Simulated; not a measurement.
**Nudged elastic band run: CH7NSn**

input.yaml

```yaml
crystal:
  periodic: [false, false, false]
  atoms:
    - { symbol: "N", position_ang: [-0.711543, 0.233463, -1.415529] }
    - { symbol: C, position_ang: [-0.341354, 0.741812, -0.105338] }
    - { symbol: Sn, position_ang: [0.89821, -0.718604, 0.92711] }
    - { symbol: H, position_ang: [-1.33607, -0.549854, -1.345723] }
    - { symbol: H, position_ang: [-1.181628, 0.933483, -1.962713] }
    - { symbol: H, position_ang: [0.275233, 1.633353, -0.23235] }
    - { symbol: H, position_ang: [-1.18774, 1.034488, 0.528095] }
    - { symbol: H, position_ang: [0.132173, -2.251761, 0.849485] }
    - { symbol: H, position_ang: [1.100456, -0.28588, 2.575614] }
    - { symbol: H, position_ang: [2.435163, -0.8216, 0.18445] }
basis:
  gaussian: { orbitals: def2-SVP }
hamiltonian:
  xc: hf
neb:
  order_check: false
  images: 5
  f_tol: 0.03
  max_iterations: 60
  initial_path: idpp
  final_atoms:
    - { symbol: "N", position_ang: [-0.9544029, 0.48157926, -1.36649029] }
    - { symbol: C, position_ang: [-0.49758326, 0.77742619, -0.01924641] }
    - { symbol: Sn, position_ang: [0.86358328, -0.68548813, 0.88525371] }
    - { symbol: H, position_ang: [-1.46090422, -0.38373042, -1.41241484] }
    - { symbol: H, position_ang: [-0.19353327, 0.41985081, -2.01817206] }
    - { symbol: H, position_ang: [-0.00282863, 1.74945635, -0.01706988] }
    - { symbol: H, position_ang: [-1.36415347, 0.88526991, 0.63432001] }
    - { symbol: H, position_ang: [0.07756432, -2.20933019, 0.97692677] }
    - { symbol: H, position_ang: [1.36874934, -0.22233653, 2.4570227] }
    - { symbol: H, position_ang: [2.24640881, -0.86379725, -0.1170287] }
```

Run as:

```bash
$ dft run input.yaml --threads 1 --pin off --max-ram 2048MiB --backend cpu --events-out ev --progress --plain --runs-dir out
```

Output, in part (warnings, iteration lines, the closing report on the highest movable image, with atoms numbered from 0):

```
NEB end point (image 0): max|allowed force component| = 8.839e-3 eV/Å (the criterion of neb.relax_end_points is 1.000e-2)
NEB end point (image 6): max|allowed force component| = 7.823e-3 eV/Å (the criterion of neb.relax_end_points is 1.000e-2)
NEB iter   1: max|band force component| = 1.104e0 eV/Å  barrier→ = 0.2852 eV  barrier← = 0.2270 eV  Δτ_max = 0.1371 Å  (224 SCF iters)
NEB iter   2: max|band force component| = 4.678e-1 eV/Å  barrier→ = 0.2713 eV  barrier← = 0.2131 eV  CI = image 3  Δτ_max = 0.0906 Å  (151 SCF iters)
NEB iter   3: max|band force component| = 3.553e-1 eV/Å  barrier→ = 0.2415 eV  barrier← = 0.1833 eV  CI = image 3  Δτ_max = 0.0241 Å  (152 SCF iters)
NEB iter   4: max|band force component| = 2.192e-1 eV/Å  barrier→ = 0.2395 eV  barrier← = 0.1813 eV  CI = image 3  Δτ_max = 0.0394 Å  (132 SCF iters)
NEB iter   5: max|band force component| = 5.560e-2 eV/Å  barrier→ = 0.2371 eV  barrier← = 0.1790 eV  CI = image 3  Δτ_max = 0.0119 Å  (136 SCF iters)
NEB iter   6: max|band force component| = 6.192e-2 eV/Å  barrier→ = 0.2365 eV  barrier← = 0.1784 eV  CI = image 3  Δτ_max = 0.0060 Å  (122 SCF iters)
NEB iter   7: max|band force component| = 6.499e-2 eV/Å  barrier→ = 0.2364 eV  barrier← = 0.1782 eV  CI = image 3  Δτ_max = 0.0119 Å  (119 SCF iters)
NEB iter   8: max|band force component| = 5.530e-2 eV/Å  barrier→ = 0.2360 eV  barrier← = 0.1779 eV  CI = image 3  Δτ_max = 0.0239 Å  (122 SCF iters)
NEB iter   9: max|band force component| = 4.102e-2 eV/Å  barrier→ = 0.2355 eV  barrier← = 0.1774 eV  CI = image 3  Δτ_max = 0.0477 Å  (135 SCF iters)
NEB iter  10: max|band force component| = 2.758e-2 eV/Å  barrier→ = 0.2348 eV  barrier← = 0.1766 eV  CI = image 3  Δτ_max = 0.0000 Å  (307 SCF iters)
Total energy: -8424.85410475 eV, -309.6076777784 hartree
Atom 0 at    -0.917177     0.314295    -1.301022 Å, force    -0.000639    -0.004351     0.024827 eV/Å
Atom 1 at    -0.456087     0.742851    -0.011660 Å, force     0.008489    -0.000248     0.003152 eV/Å
Atom 2 at     0.905093    -0.702203     0.903719 Å, force    -0.007404     0.004949    -0.004224 eV/Å
Atom 3 at    -1.333294    -0.579611    -1.431652 Å, force     0.001293     0.001653    -0.018301 eV/Å
Atom 4 at    -0.759082     0.868523    -2.110879 Å, force    -0.006786    -0.005812    -0.005682 eV/Å
Atom 5 at     0.106867     1.669653    -0.127078 Å, force     0.003802     0.004329    -0.001851 eV/Å
Atom 6 at    -1.272109     0.972162     0.682643 Å, force    -0.000219     0.001782    -0.000368 eV/Å
Atom 7 at     0.172992    -2.254825     0.854538 Å, force     0.002478     0.001262     0.001345 eV/Å
Atom 8 at     1.270301    -0.314497     2.536444 Å, force    -0.001727    -0.004046     0.000151 eV/Å
Atom 9 at     2.365396    -0.767447     0.008050 Å, force     0.000713     0.000482     0.000950 eV/Å
Dipole moment:    -0.101427     0.137856    -0.160151 e Å
```

The run converged. A vibrational analysis at the climbing image gives one clearly imaginary mode, 705i cm⁻¹: a first-order saddle point.

Final band (atoms are numbered from 1 in the order of the input):

| image | path coordinate (Å) | energy (eV) | height of N1 over the plane of its neighbours (Å) |
| --- | --- | --- | --- |
| 0 | 0.00 | 0.000 | 0.36 |
| 1 | 0.27 | 0.008 | 0.36 |
| 2 | 0.54 | 0.083 | 0.25 |
| 3 | 0.80 | 0.235 | -0.03 |
| 4 | 1.14 | 0.106 | -0.31 |
| 5 | 1.48 | 0.067 | -0.35 |
| 6 | 1.81 | 0.058 | -0.35 |

The run took 110 s on 1 thread of Arm Neoverse V1, with other jobs on the host, peak memory 0.17 GiB.
